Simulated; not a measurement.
Reactions of `C#[C][ZnH]`.

Program: an electronic-structure code. Geometries: PBE0-D4/def2-TZVP. ΔE: electronic, gas phase. CCSD(T)/CBS is the MP2 limit (def2-TZVPP, def2-QZVPP) plus CCSD(T) − MP2 in def2-TZVPP, frozen cores. This one scheme is used for every species. DFT in def2-TZVPP. B3LYP here is the variant with VWN-RPA as its local correlation; programs differ in this. For Ga outer-core shells are correlated without core-valence functions, which leaves a few kJ/mol of doubt a bond. Scalar relativity is left out up to krypton. One conformer a species, not always the lowest.

```json
{"reaction": "`C#[C][ZnH]` + `F[SiH](Cl)Cl` → `C#C[Si](F)(Cl)Cl` + `[ZnH2]`", "ωB97M-V (kJ/mol)": "15", "B3LYP-D4 (kJ/mol)": "11", "PBE0-D4 (kJ/mol)": "13"}
{"reaction": "`C#[C][ZnH]` + `B[SiH2]C` → `C[SiH2][BH][ZnH]` + `C#C`", "ωB97M-V (kJ/mol)": "63", "B3LYP-D4 (kJ/mol)": "60", "PBE0-D4 (kJ/mol)": "57"}
{"reaction": "`C#[C][ZnH]` + `CC=N` → `C#C/N=C\\C` + `[ZnH2]`", "ωB97M-V (kJ/mol)": "90", "B3LYP-D4 (kJ/mol)": "74", "PBE0-D4 (kJ/mol)": "72"}
{"reaction": "`C#[C][ZnH]` + `[SH][GaH2]` → `[ZnH][S][GaH2]` + `C#C`", "ωB97M-V (kJ/mol)": "-54", "B3LYP-D4 (kJ/mol)": "-55", "PBE0-D4 (kJ/mol)": "-59"}
{"reaction": "`C#[C][ZnH]` + `BC[SiH3]` → `B[CH]([SiH3])[ZnH]` + `C#C`", "ωB97M-V (kJ/mol)": "21", "B3LYP-D4 (kJ/mol)": "21", "PBE0-D4 (kJ/mol)": "18"}
{"reaction": "`C#[C][ZnH]` + `CC(F)OCO` → `O[CH2][ZnH]` + `C#COC(C)F`", "ωB97M-V (kJ/mol)": "162", "B3LYP-D4 (kJ/mol)": "151", "PBE0-D4 (kJ/mol)": "150"}
{"reaction": "`C#[C][ZnH]` + `CO[CH2][GaH2]` → `CO[CH2][GaH][ZnH]` + `C#C`", "ωB97M-V (kJ/mol)": "7", "B3LYP-D4 (kJ/mol)": "-1", "PBE0-D4 (kJ/mol)": "-1"}
```

Problem. Give the CCSD(T)/CBS values in the same order. (An estimate is asked.)

Solution. The calculation gave: 18, 61, 97, -63, 15, 167, 2 kJ/mol.

Largest T1 diagnostic: 0.016, for `[ZnH2]`.

Wall times of runs on species here (3 to 13 atoms): PBE0-D4/def2-TZVPP single point (18 runs), 0.4 to 4 s each on 2 to 4 threads, plus one NVIDIA H100 GPU for 2 of the runs; PBE0-D4/def2-TZVP vibrational analysis (12 runs), 6 s to 2.6 min each on 2 to 4 threads. They ran on various AMD EPYC, Arm Neoverse and Intel Xeon processors (where recorded). Some hosts and some GPUs were shared, and the program was a development build.
